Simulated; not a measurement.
Calculated with an electronic-structure code (gas phase, PBE0-D4/def2-TZVP geometries, no zero-point term in ΔE). CCSD(T)/CBS is the MP2 limit (def2-TZVPP, def2-QZVPP) plus CCSD(T) − MP2 in def2-TZVPP, frozen cores. This one scheme is used for every species. DFT in def2-TZVPP. B3LYP here is the variant with VWN-RPA as its local correlation; programs differ in this. HSE06 is defined as in plane-wave codes. Elements past krypton have def2 core potentials. For Sn outer-core shells are correlated without core-valence functions, which leaves a few kJ/mol of doubt a bond. Each species was taken in one conformer, which may not be the lowest.

Consider the cleavage of the Sn–Si bond: `[CH3][SnH]([F])[SiH3]` + tert-butylamine → `[CH3][SnH]([F])[NH]C(C)(C)C` + SiH₄.

`[CH3][SnH]([F])[SiH3]`:

```xyz
11

C    -0.456   -0.304   -1.918
Sn   -0.589   -0.568    0.193
F    -2.293    0.241    0.641
Si    1.111    0.719    1.622
H     0.447   -0.778   -2.304
H    -1.329   -0.759   -2.387
H    -0.434    0.760   -2.153
H    -0.800   -2.212    0.623
H     2.472    0.168    1.381
H     1.096    2.154    1.240
H     0.775    0.579    3.062
```

`CC(C)(C)N`:

Z-matrix (Å, degrees):
```
C
C 1 1.523
H 1 1.092 2 111.0
H 1 1.092 2 110.3 3 -120.7
H 1 1.094 2 110.8 3 119.7
C 2 1.523 1 110.0 3 61.6
C 2 1.530 1 109.8 3 -59.2
N 2 1.464 1 107.4 3 178.2
H 6 1.092 2 110.3 1 59.1
H 6 1.094 2 110.8 1 178.8
H 6 1.092 2 111.0 1 -61.6
H 7 1.094 2 110.6 1 -179.3
H 7 1.094 2 111.7 1 60.5
H 7 1.094 2 110.6 1 -59.7
H 8 1.014 2 110.0 1 179.4
H 8 1.014 2 110.0 1 62.3
```

`[CH3][SnH]([F])[NH]C(C)(C)C`:

Z-matrix (Å, degrees):
```
C
Sn 1 2.120
H 1 1.090 2 108.5
H 1 1.090 2 110.2 3 -120.1
H 1 1.091 2 109.9 3 119.4
N 2 2.019 1 111.4 3 -46.9
F 2 1.933 1 105.5 3 61.0
H 2 1.715 1 115.9 3 177.3
C 6 1.462 2 122.3 1 -103.4
H 6 1.014 2 110.2 1 123.4
C 9 1.524 6 108.1 2 48.7
C 9 1.526 6 107.8 2 166.8
C 9 1.530 6 112.4 2 -72.5
H 11 1.092 9 111.1 6 176.1
H 11 1.092 9 110.5 6 55.6
H 11 1.097 9 111.3 6 -65.2
H 12 1.093 9 111.2 6 -179.1
H 12 1.092 9 110.3 6 -58.2
H 12 1.094 9 110.5 6 61.2
H 13 1.094 9 110.9 6 60.5
H 13 1.093 9 110.4 6 -59.0
H 13 1.094 9 111.6 6 -179.0
```

SiH₄:

Z-matrix (Å, degrees):
```
Si
H 1 1.485
H 1 1.485 2 109.5
H 1 1.485 2 109.5 3 -120.0
H 1 1.485 2 109.5 3 120.0
```

| level | ΔE (kJ/mol) | difference from CCSD(T)/CBS |
| --- | --- | --- |
| LDA (SPW92) | 35.1 | 18.9 |
| PBE-D4 | 34.6 | 18.4 |
| revPBE-D4 | 28.8 | 12.6 |
| BLYP-D4 | 22.0 | 5.8 |
| r2SCAN-D4 | 28.0 | 11.8 |
| B97M-V | 24.7 | 8.5 |
| PBE0-D4 | 34.2 | 18.0 |
| B3LYP-D4 | 24.0 | 7.8 |
| r2SCANh-D4 | 28.8 | 12.6 |
| HSE06-D4 | 34.7 | 18.5 |
| BHLYP-D4 | 22.9 | 6.7 |
| CAM-B3LYP-D4 | 21.7 | 5.5 |
| ωB97X-V | 22.3 | 6.1 |
| ωB97M-V | 22.3 | 6.1 |
| B2PLYP | 25.5 | 9.3 |
| PBE-QIDH | 27.5 | 11.3 |
| PBE | 42.8 | 26.6 |
| revPBE | 46.9 | 30.7 |
| BLYP | 38.0 | 21.8 |
| r2SCAN | 30.9 | 14.7 |
| PBE0 | 41.7 | 25.5 |
| B3LYP | 36.6 | 20.4 |
| r2SCANh | 32.0 | 15.8 |
| r2SCAN0 | 33.4 | 17.2 |
| BHLYP | 32.6 | 16.4 |
| CAM-B3LYP | 29.6 | 13.4 |
| LC-ωPBE | 31.9 | 15.7 |
| HF/def2-SVP | 32.7 | 16.5 |
| MP2/def2-SVP | 8.9 | -7.3 |
| CCSD/def2-SVP | 18.1 | 1.9 |
| CCSD(T)/def2-SVP | 15.3 | -0.9 |
| HF/def2-TZVPP | 28.8 | 12.6 |
| MP2/def2-TZVPP | 10.3 | -5.9 |
| SCS-MP2/def2-TZVPP | 10.8 | -5.4 |
| CCSD/def2-TZVPP | 18.4 | 2.2 |
| CCSD(T)/def2-TZVPP | 15.1 | -1.1 |
| MP2/def2-QZVPP | 10.7 | -5.5 |
| SCS-MP2/def2-QZVPP | 11.4 | -4.8 |
| HF/CBS(def2) | 28.0 | 11.8 |
| MP2/CBS(def2) | 11.4 | -4.8 |
| CCSD(T)/CBS | 16.2 | 0 |

Largest T1 diagnostic among the species: 0.013.

In def2-TZVPP, CCSD(T) changes the Hartree–Fock value by −13.7 kJ/mol (the triples alone add −3.4 kJ/mol) and MP2 changes it by −18.5 kJ/mol. Leaving LDA and LC-ωPBE aside and taking each functional with its dispersion term where it has one, the values spread over 12.9 kJ/mol, from CAM-B3LYP-D4 to HSE06-D4. LDA lies −7.7 kJ/mol from PBE without D4. The D4 term adds −12.6 kJ/mol with B3LYP and −7.5 kJ/mol with PBE0; it sums over pairs of atoms, weighted by their polarisabilities, and B3LYP, whose exchange is more repulsive, gets the larger term.

CCSD(T)/CBS has its own doubt, a few kJ/mol and more with outer-core shells, so smaller differences from it don't rank the levels.

Wall times of runs on species here (5 to 22 atoms): revPBE-D4/def2-TZVPP single point (4 runs), 1 to 3.6 s each on 2 to 6 threads, plus one NVIDIA H100 GPU for one of the runs; CAM-B3LYP-D4/def2-TZVPP single point (4 runs), 0.6 to 7 s each on 2 to 6 threads, plus one NVIDIA H100 GPU for one of the runs; PBE0-D4/def2-TZVPP single point (4 runs), 0.45 to 7 s each on 2 to 6 threads, plus one NVIDIA H100 GPU for one of the runs; CCSD(T)/def2-SVP single point (4 runs), 0.15 to 10 s each on 2 to 6 threads, plus one NVIDIA H100 GPU for one of the runs; CCSD(T)/def2-QZVPP single point, 12 s on 2 threads; PBE0-D4/def2-TZVP vibrational analysis (3 runs), 9 s to 5.1 min each on 2 to 4 threads. The processor was AMD EPYC 7B13 (where recorded). Some hosts and some GPUs were shared, and the program was a development build.
